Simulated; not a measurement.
Reactions of `C=N[SiH2][SeH]`.

Gas-phase electronic energies from the program, PBE0-D4/def2-TZVP geometries. CBS: MP2 limit from def2 TZ/QZ plus the TZ coupled-cluster correction, frozen cores. This one scheme is used for every species, atoms too. For atomizations the MP2-based limit and the directly extrapolated one differ by several kJ/mol either way, and by 10 to 25 for some Ge, Se and Sn compounds, so smaller differences from it don't rank the levels. Open shells (•) are unrestricted, without spin–orbit coupling. Spin–orbit coupling would lower the free atoms: a little for C, Si; clearly for Se. Bonds to Se are less sure, by a few kJ/mol each and by 10 to 20 or more in all where they break to atoms, as the def2 sets lack core-valence functions. Scalar relativity is left out up to krypton. Each species was taken in one conformer, which may not be the lowest.

**Question.** Order these by ΔE at CCSD(T)/CBS, lowest first. (An estimate is asked.)
A. `C=N[SiH2][SeH]` + H₂Se → `[SeH][SiH2][SeH]` + `C=N`
B. `C=N[SiH2][SeH]` → `[SeH]C1N[SiH2]1`
C. `C=N[SiH2][SeH]` + `FCCCl` → `ClC[SiH2][SeH]` + `C=NCF`
D. `C=N[SiH2][SeH]` + NH₃ → `C=N[SiH2]N` + H₂Se
E. `C=N[SiH2][SeH]` → C• + 5 H• + N• + Se• + Si•
F. `C=N[SiH2][SeH]` + NH₃ → `N[SiH2][SeH]` + `C=N`
G. `C=N[SiH2][SeH]` + `OCF` → `FCO[SiH2][SeH]` + `C=N`

**Answer.** G (-0.48 eV), A (-0.21 eV), F (-0.06 eV), D (+0.19 eV), C (+0.51 eV), B (+1.70 eV), E (+31.53 eV).

Largest T1 diagnostic: 0.012, for `C=NCF`.

Wall times of runs on species here (3 to 10 atoms): PBE0-D4/def2-TZVP relaxation (13 runs), 2.4 to 92 s each; PBE0-D4/def2-TZVP vibrational analysis (10 runs), 4.5 s to 2.3 min each. They ran on 2 to 4 threads of various AMD EPYC, Arm Neoverse and Intel Xeon processors (where recorded). Some hosts were shared, and the program was a development build.
